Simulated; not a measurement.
The numbers below are computed, except where a source is named.
Md88+, 13 electrons, occupied as [Ne] 3s2 3p1.

Level of theory: scalar-relativistic Kohn-Sham, BLYP, spin-polarised, spherical densities, finite nucleus; open shells are filled with parallel spins first (spin-orbit coupling, left out, can overturn this in heavy ions); Fermi nuclear charge, rms radius 5.89 fm (estimated from 0.836 A^(1/3) + 0.57 fm) (a radial shooting solver on a logarithmic mesh with Libxc functionals).

Energy parts (eV):
| part | energy |
|---|---|
| total | -658236.74 |
| kinetic | 866938.95 |
| electron-nucleus | -1560786.29 |
| Hartree | 41941.75 |
| exchange-correlation | -6331.15 |

Orbitals (lengths in bohr, moments of r in powers of bohr; <r^-3> diverges for s and p1/2):
orbital  occ.  eigenvalue (eV)      <r>  <r^-3>  <1/r>
1s up       1        -155464.0  0.01180       -  146.8
1s down     1        -155458.0  0.01180       -  146.8
2s up       1        -37207.56  0.04902       -  35.04
2s down     1        -37202.76  0.04901       -  35.04
2p up       3        -31554.69  0.04683   73390  27.59
2p down     3        -31548.25  0.04682   73390  27.59
3s up       1        -15039.75   0.1201       -  13.72
3s down     1        -15016.11   0.1201       -  13.72
3p up       1        -13420.21   0.1234   21960  11.64
3p down     0        -13396.70   0.1234   21960  11.64

The highest occupied level is 3p up at -13420.2 eV. The density falls to 0.001 e/bohr^3 at r = 0.38 bohr. The electron density at the nucleus is 1.492e+07 e/bohr^3 (large components only). Spin moment in Bohr magnetons: 1. The spin density at the nucleus is -472.0 e/bohr^3 (1s -394.3, 2s 39.3, 3s -117.0). Summed over all electrons, <r^2> = 0.07294 bohr^2, which gives a Langevin (diamagnetic) susceptibility term of -0.0578 x 10^-6 cm^3/mol.

The calculation behind this took 0.12 s of wall time on one thread (processor not recorded).
